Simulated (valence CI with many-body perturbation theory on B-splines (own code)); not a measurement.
E1 line list for Cf XCII

Calculated by configuration interaction combined with many-body perturbation theory (CI+MBPT): five valence electrons over a frozen Dirac-Fock core [He], a basis of 9 s, 9 p, 8 d, 6 f, 3 g, 1 h functions for each j, with the one-electron correlation potential Σ1, the two-electron term Σ2, the three-electron term Σ3, Breit, model QED; selected CI, second order for the rest (own B-spline code, finite nucleus).

The last digits are not significant, and no measured levels were compared; by estimate large intervals hold to a few tenths of a per cent, small ones and those within an open d or f shell to about a per cent. Among the levels kept, up to 1500 cm⁻¹ of a level comes from second order outside the variational space, and about a tenth of that is noise between levels of different J, which matters for small intervals.

Lines 201 to 250 of 278 in falling wavelength, among levels below 23440 eV, chosen from the strongest by gf and those to the six lowest levels. Wavelengths and rates use the calculated energies. Electric multipoles are in the length gauge, E1 and E2 with the static RPA response of the core. Weak lines are less certain than strong ones. Lines between different terms over intervals too small for the method are left out, as are lines whose strength nearly cancels. The highest levels of a list are the least certain.

Levels are named by their leading jj configuration (3d3/2^4 stands for four electrons in 3d with j = 3/2), which in mixed levels can hold well under half, so a name can repeat and another be missing. Letters in brackets count levels of one name in rising energy.

```tsv
λ vac (nm)	Upper	Lower	A (s⁻¹)	S (a.u.) with core polarisation	S without
0.07238	(2s^2 2p1/2 2p3/2 3d3/2) J=5/2 [b]	(2s^2 2p1/2 2p3/2^2) J=5/2	5.58e+13	6.26e-05	6.27e-05
0.07235	(2s^2 2p1/2 2p3/2 3d3/2) J=3/2 [b]	(2s^2 2p1/2 2p3/2^2) J=5/2	7.15e+14	5.35e-04	5.35e-04
0.07232	(2s^2 2p1/2^2 4f5/2) J=5/2	(2s 2p1/2^2 2p3/2^2) J=5/2	2.99e+13	3.35e-05	3.35e-05
0.07230	(2s^2 2p1/2 2p3/2 3d3/2) J=5/2 [b]	(2s^2 2p1/2 2p3/2^2) J=3/2	2.29e+14	2.57e-04	2.57e-04
0.07227	(2s^2 2p1/2 2p3/2 3d3/2) J=3/2 [b]	(2s^2 2p1/2 2p3/2^2) J=3/2	3.56e+13	2.66e-05	2.66e-05
0.07220	(2s^2 2p1/2 2p3/2 3d3/2) J=1/2 [b]	(2s^2 2p1/2 2p3/2^2) J=3/2	3.66e+14	1.36e-04	1.36e-04
0.07211	(2s 2p1/2^2 2p3/2 3d3/2) J=3/2 [b]	(2s 2p1/2^2 2p3/2^2) J=5/2	1.21e+14	8.99e-05	9.00e-05
0.07204	(2s 2p1/2^2 2p3/2 3d3/2) J=5/2 [b]	(2s 2p1/2^2 2p3/2^2) J=5/2	1.21e+14	1.34e-04	1.34e-04
0.07197	(2s^2 2p1/2^2 4f7/2) J=7/2	(2s 2p1/2^2 2p3/2^2) J=5/2	1.22e+13	1.79e-05	1.79e-05
0.07176	(2s 2p1/2^2 2p3/2 3d5/2) J=5/2	(2s 2p1/2^2 2p3/2^2) J=3/2	6.15e+14	6.73e-04	6.73e-04
0.07168	(2s 2p1/2^2 2p3/2 3d5/2) J=3/2	(2s 2p1/2^2 2p3/2^2) J=3/2	1.78e+15	1.30e-03	1.30e-03
0.07168	(2s 2p1/2^2 2p3/2 3d5/2) J=3/2	(2s 2p1/2^2 2p3/2^2) J=1/2	1.64e+15	1.19e-03	1.19e-03
0.07137	(2s 2p1/2^2 2p3/2 3p3/2) J=3/2 [a]	(2s^2 2p1/2 2p3/2^2) J=1/2	6.45e+11	4.63e-07	4.63e-07
0.07130	(2s^2 2p1/2 2p3/2 3d5/2) J=3/2 [a]	(2s^2 2p1/2 2p3/2^2) J=1/2	1.78e+14	1.28e-04	1.28e-04
0.07120	(2s 2p1/2^2 2p3/2 3p3/2) J=1/2 [a]	(2s^2 2p1/2 2p3/2^2) J=1/2	2.77e+13	9.87e-06	9.87e-06
0.07117	(2s^2 2p1/2^2 4d3/2) J=3/2	(2s^2 2p1/2 2p3/2^2) J=1/2	1.61e+15	1.15e-03	1.15e-03
0.07112	(2s^2 2p1/2 2p3/2 3d5/2) J=1/2	(2s^2 2p1/2 2p3/2^2) J=1/2	4.73e+15	1.68e-03	1.68e-03
0.07111	(2s^2 2p1/2 2p3/2 3d5/2) J=3/2 [b]	(2s^2 2p1/2 2p3/2^2) J=1/2	2.97e+15	2.11e-03	2.11e-03
0.07111	(2s 2p1/2^2 2p3/2 3p3/2) J=7/2	(2s^2 2p1/2 2p3/2^2) J=5/2	1.35e+12	1.92e-06	1.92e-06
0.07109	(2s 2p1/2^2 2p3/2 3d5/2) J=5/2	(2s 2p1/2^2 2p3/2^2) J=5/2	3.58e+15	3.80e-03	3.81e-03
0.07107	(2s^2 2p1/2^2 3d5/2) J=5/2	(2s^2 2p1/2^2 2p3/2) J=3/2	4.74e+15	5.04e-03	5.04e-03
0.07107	(2s 2p1/2^2 2p3/2 3d5/2) J=7/2	(2s 2p1/2^2 2p3/2^2) J=5/2	6.36e+15	9.02e-03	9.02e-03
0.07101	(2s 2p1/2^2 2p3/2 3d5/2) J=3/2	(2s 2p1/2^2 2p3/2^2) J=5/2	6.54e+14	4.62e-04	4.62e-04
0.07101	(2s 2p1/2^2 2p3/2 3p3/2) J=3/2 [a]	(2s^2 2p1/2 2p3/2^2) J=5/2	1.19e+14	8.43e-05	8.43e-05
0.07099	(2s^2 2p1/2 2p3/2 3d5/2) J=7/2 [a]	(2s^2 2p1/2 2p3/2^2) J=5/2	2.09e+14	2.95e-04	2.95e-04
0.07095	(2s^2 2p1/2 2p3/2 3d5/2) J=5/2 [a]	(2s^2 2p1/2 2p3/2^2) J=5/2	1.75e+15	1.85e-03	1.86e-03
0.07094	(2s^2 2p1/2 2p3/2 3d5/2) J=3/2 [a]	(2s^2 2p1/2 2p3/2^2) J=5/2	1.18e+14	8.31e-05	8.31e-05
0.07093	(2s 2p1/2^2 2p3/2 3p3/2) J=3/2 [a]	(2s^2 2p1/2 2p3/2^2) J=3/2	1.01e+15	7.10e-04	7.11e-04
0.07092	(2s^2 2p1/2 2p3/2 3d5/2) J=5/2 [b]	(2s^2 2p1/2 2p3/2^2) J=5/2	1.15e+15	1.22e-03	1.22e-03
0.07087	(2s^2 2p1/2 2p3/2 3d5/2) J=5/2 [a]	(2s^2 2p1/2 2p3/2^2) J=3/2	2.38e+15	2.51e-03	2.51e-03
0.07086	(2s^2 2p1/2 2p3/2 3d5/2) J=3/2 [a]	(2s^2 2p1/2 2p3/2^2) J=3/2	2.12e+15	1.49e-03	1.49e-03
0.07084	(2s^2 2p1/2 2p3/2 3d5/2) J=5/2 [b]	(2s^2 2p1/2 2p3/2^2) J=3/2	2.37e+15	2.50e-03	2.50e-03
0.07084	(2s^2 2p1/2 2p3/2 3d5/2) J=7/2 [b]	(2s^2 2p1/2 2p3/2^2) J=5/2	7.50e+15	1.05e-02	1.05e-02
0.07084	(2s 2p1/2^2 2p3/2 3p3/2) J=5/2 [a]	(2s^2 2p1/2 2p3/2^2) J=5/2	8.10e+14	8.53e-04	8.53e-04
0.07082	(2s^2 2p1/2^2 4d3/2) J=3/2	(2s^2 2p1/2 2p3/2^2) J=5/2	1.96e+14	1.37e-04	1.37e-04
0.07077	(2s 2p1/2^2 2p3/2 3p3/2) J=1/2 [a]	(2s^2 2p1/2 2p3/2^2) J=3/2	1.18e+12	4.12e-07	4.11e-07
0.07076	(2s 2p1/2^2 2p3/2 3p3/2) J=5/2 [a]	(2s^2 2p1/2 2p3/2^2) J=3/2	2.68e+15	2.82e-03	2.82e-03
0.07076	(2s^2 2p1/2 2p3/2 3d5/2) J=3/2 [b]	(2s^2 2p1/2 2p3/2^2) J=5/2	3.27e+14	2.29e-04	2.29e-04
0.07074	(2s^2 2p1/2^2 4d3/2) J=3/2	(2s^2 2p1/2 2p3/2^2) J=3/2	3.79e+12	2.65e-06	2.65e-06
0.07071	(2s 2p1/2^2 2p3/2 3p3/2) J=3/2 [b]	(2s^2 2p1/2 2p3/2^2) J=1/2	1.05e+13	7.32e-06	7.32e-06
0.07069	(2s^2 2p1/2 2p3/2 3d5/2) J=1/2	(2s^2 2p1/2 2p3/2^2) J=3/2	4.45e+14	1.55e-04	1.55e-04
0.07068	(2s^2 2p1/2 2p3/2 3d5/2) J=3/2 [b]	(2s^2 2p1/2 2p3/2^2) J=3/2	2.67e+12	1.86e-06	1.86e-06
0.07067	(2s 2p1/2^2 2p3/2 3p3/2) J=1/2 [b]	(2s^2 2p1/2 2p3/2^2) J=1/2	9.57e+13	3.33e-05	3.34e-05
0.07046	(2s 2p1/2^2 2p3/2 3p3/2) J=5/2 [b]	(2s^2 2p1/2 2p3/2^2) J=5/2	1.93e+13	2.00e-05	2.00e-05
0.07039	(2s 2p1/2^2 2p3/2 3p3/2) J=5/2 [b]	(2s^2 2p1/2 2p3/2^2) J=3/2	6.33e+13	6.53e-05	6.54e-05
0.07035	(2s 2p1/2^2 2p3/2 3p3/2) J=3/2 [b]	(2s^2 2p1/2 2p3/2^2) J=5/2	6.80e+12	4.67e-06	4.68e-06
0.07028	(2s 2p1/2^2 2p3/2 3p3/2) J=3/2 [b]	(2s^2 2p1/2 2p3/2^2) J=3/2	1.87e+13	1.28e-05	1.28e-05
0.07025	(2s 2p1/2^2 2p3/2 3p3/2) J=1/2 [b]	(2s^2 2p1/2 2p3/2^2) J=3/2	9.64e+12	3.30e-06	3.30e-06
0.07015	(2s^2 2p1/2^2 4d5/2) J=5/2	(2s^2 2p1/2 2p3/2^2) J=5/2	2.44e+12	2.50e-06	2.50e-06
0.07008	(2s^2 2p1/2^2 4d5/2) J=5/2	(2s^2 2p1/2 2p3/2^2) J=3/2	1.22e+13	1.25e-05	1.25e-05
```

The run behind this took 2.4 min of wall time on one thread of Arm Neoverse V2. The host was shared with other jobs.
